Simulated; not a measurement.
Neutral livermorium, 116 electrons, occupied as [Rn] 5f14 6d10 7s2 7p4 (a chosen configuration; the ground configuration is not known).

All-electron calculation, scalar-relativistic Kohn-Sham, exchange-only r2SCAN, spin-unpolarised, spherical densities, finite nucleus; meta-GGA in the generalised Kohn-Sham scheme; Fermi nuclear charge, rms radius 6.12 fm (estimated from 0.836 A^(1/3) + 0.57 fm). Program: a radial shooting solver on a logarithmic mesh with Libxc functionals.

Energy parts (eV):
total: -1405313.55
kinetic: 1924748.08
electron-nucleus: -3803025.93
Hartree: 492609.21
exchange: -19644.92

Orbitals (lengths in bohr, moments of r in powers of bohr; <r^-3> diverges for s and p1/2; r(max) is where P^2 peaks):
| orbital | occ. | eigenvalue (eV) | r(max) | <r^4> | <r^2> | <r^-3> |
|---|---|---|---|---|---|---|
| 1s | 2 | -212205.5 | 0.004745 | 4.918e-08 | 0.0001233 | - |
| 2s | 2 | -44056.84 | 0.03185 | 5.821e-06 | 0.001783 | - |
| 2p | 6 | -32177.79 | 0.03032 | 7.705e-06 | 0.001944 | 138400 |
| 3s | 2 | -11942.36 | 0.09299 | 0.0002094 | 0.01171 | - |
| 3p | 6 | -8784.078 | 0.1029 | 0.0003327 | 0.01455 | 37090 |
| 3d | 10 | -7007.149 | 0.08575 | 0.0002732 | 0.01255 | 3061 |
| 4s | 2 | -3492.388 | 0.2066 | 0.003884 | 0.05222 | - |
| 4p | 6 | -2470.801 | 0.2345 | 0.006641 | 0.06783 | 10960 |
| 4d | 10 | -1793.083 | 0.2377 | 0.008137 | 0.07345 | 858.3 |
| 4f | 14 | -1184.069 | 0.2000 | 0.007244 | 0.06586 | 200.8 |
| 5s | 2 | -946.6144 | 0.4111 | 0.05536 | 0.2002 | - |
| 5p | 6 | -606.2113 | 0.4753 | 0.1041 | 0.2728 | 3179 |
| 5d | 10 | -355.0013 | 0.5210 | 0.1737 | 0.3459 | 224.5 |
| 5f | 14 | -126.6811 | 0.5652 | 0.3620 | 0.4734 | 40.62 |
| 6s | 2 | -192.5533 | 0.8024 | 0.8810 | 0.7957 | - |
| 6p | 6 | -95.7006 | 0.9754 | 2.202 | 1.242 | 698.0 |
| 6d | 10 | -26.2801 | 1.213 | 8.143 | 2.256 | 33.46 |
| 7s | 2 | -21.2728 | 1.744 | 29.11 | 4.390 | - |
| 7p | 4 | -4.5068 | 2.510 | 201.7 | 10.92 | 65.11 |

The highest occupied level is 7p at -4.507 eV. The density falls to 0.001 e/bohr^3 at r = 4.96 bohr.

The run behind this took 0.15 s (wall time) on one thread (processor not recorded).
